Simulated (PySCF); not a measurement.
CH5AsGa, charge +1, quintet, geometry from GFN2-xTB of the parent state (such geometries of metal compounds can be far from the true shape) (a higher spin typed on purpose: for a closed-shell molecule this is an excited state).

Input for PySCF:
```python
from pyscf import gto, scf, dft

mol = gto.M(
    atom='''
Ga   -0.264802    0.699186   -0.520613
C    -0.835439    2.300768   -1.715439
H    -1.707112    2.797559   -1.276791
H    -1.092309    1.940710   -2.717274
H    -0.011525    3.018750   -1.790986
As    0.517462   -1.220068    0.918345
H    -0.398451   -2.089472    0.084190
H    -0.645368   -0.884676    1.827087
''',
    basis='pcseg-1',
    charge=1,
    spin=4,
    verbose=4,
)

mf = dft.ROKS(mol)
mf.xc = 'camb3lyp'
mf = mf.density_fit(auxbasis='def2-universal-jkfit')
mf.kernel()
```

### Question
Give the total energy at the level DF-CAMB3LYP/pcseg-1.

### Answer
-4200.994446 Ha

### Question
Give the nuclear repulsion energy at the level DF-CAMB3LYP/pcseg-1.

### Answer
359.8827 Eh

### Question
Estimate the Mulliken (on the basis functions themselves) charges in atom order that DF-CAMB3LYP/pcseg-1 returns for this input.

### Answer
Ga1 -0.01, C2 -0.28, H3 0.19, H4 0.20, H5 0.19, As6 0.29, H7 0.21, H8 0.21

### Question
What is the computed number of basis functions (DF-CAMB3LYP/pcseg-1)?

### Answer
93

These values belong to the state on which the SCF converged, which isn't shown to be the lowest.
